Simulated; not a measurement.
C$_{2}$H$_{9}$OPSi (`C[SiH](C)OP`), relaxed with RKS PBE0-D4/def2-TZVP from a PBE-D4/def2-SVP geometry. The force threshold is 0.005 eV/Å; the program also tests the step.

Charge 0, multiplicity 1.

Start:

```xyz
14

C     1.729    0.782   -0.798
Si    0.027    0.569   -0.041
C    -1.235   -0.044   -1.295
O     0.225   -0.581    1.198
P    -0.982   -1.022    2.288
H     2.463    1.111   -0.035
H     1.707    1.542   -1.606
H     2.087   -0.174   -1.231
H    -0.454    1.866    0.564
H    -0.911   -1.004   -1.747
H    -2.225   -0.203   -0.819
H    -1.369    0.694   -2.113
H    -0.891   -2.463    2.146
H    -0.172   -1.072    3.490
```

```csv
step,energy (eV),largest force (eV/Å),largest move (Å)
1,-21426.8237,1.039,0.000
2,-21426.8997,0.704,0.050
3,-21426.9195,0.131,0.027
4,-21426.9204,0.039,0.009
5,-21426.9208,0.058,0.047
6,-21426.9215,0.012,0.020
7,-21426.9215,0.008,0.013
8,-21426.9216,0.005,0.009
9,-21426.9216,0.003,0.005
10,-21426.9216,0.002,0.005
11,-21426.9216,0.005,0.010
12,-21426.9216,0.006,0.016
13,-21426.9216,0.012,0.006
14,-21426.9216,0.005,0.002
15,-21426.9216,0.001,0.002
```

End:

```xyz
14

C     1.712    0.759   -0.779
Si    0.021    0.544   -0.042
C    -1.232   -0.032   -1.292
O     0.185   -0.587    1.166
P    -0.965   -1.043    2.243
H     2.429    1.081   -0.020
H     1.694    1.513   -1.570
H     2.070   -0.179   -1.210
H    -0.447    1.821    0.570
H    -0.921   -0.970   -1.758
H    -2.206   -0.190   -0.823
H    -1.359    0.714   -2.082
H    -0.793   -2.456    2.160
H    -0.189   -0.974    3.437
```

It took 64 s on 4 threads of an AMD EPYC 9R14 on a shared host, with 0.65 GiB of host memory at the peak.
